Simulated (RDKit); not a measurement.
Job for RDKit: UFF on ClGeHO (SMILES [OH][Ge][Cl]), a point of a torsion scan.

```python
from rdkit import Chem
from rdkit.Chem import AllChem, rdDetermineBonds

blocks = [
'''4

O    -1.02824159    0.14445753    0.19088747
Ge    0.46859856    0.99946689   -0.11496780
Cl    0.74945782    0.56081507   -2.23904059
H    -1.44065173   -0.63428484   -0.17759312
''',
]
mol = None
for b in blocks:
    f = Chem.MolFromXYZBlock(b)
    rdDetermineBonds.DetermineBonds(f, charge=0)
    mol = f if mol is None else Chem.CombineMols(mol, f)
Chem.SanitizeMol(mol)
print(Chem.MolToSmiles(Chem.RemoveHs(mol)))
ff = AllChem.UFFGetMoleculeForceField(mol, vdwThresh=100.0, ignoreInterfragInteractions=False)
e = ff.CalcEnergy()
print(f'UFF energy {e:.6f} kcal/mol')
```

Output:

```
UFFTYPER: Unrecognized atom type: Ge2 (1)
[H]/[O+]=[Ge-]\[Cl]
UFF energy -0.014989 kcal/mol
```

The run finished, but UFF has no parameters for the atom type Ge2, so the energy can't be trusted. Bond perception from the coordinates also gave a charge-separated O⁺=Ge⁻ double bond in place of the single bond in [OH][Ge][Cl].

Cost: very roughly 0.010 core-seconds.
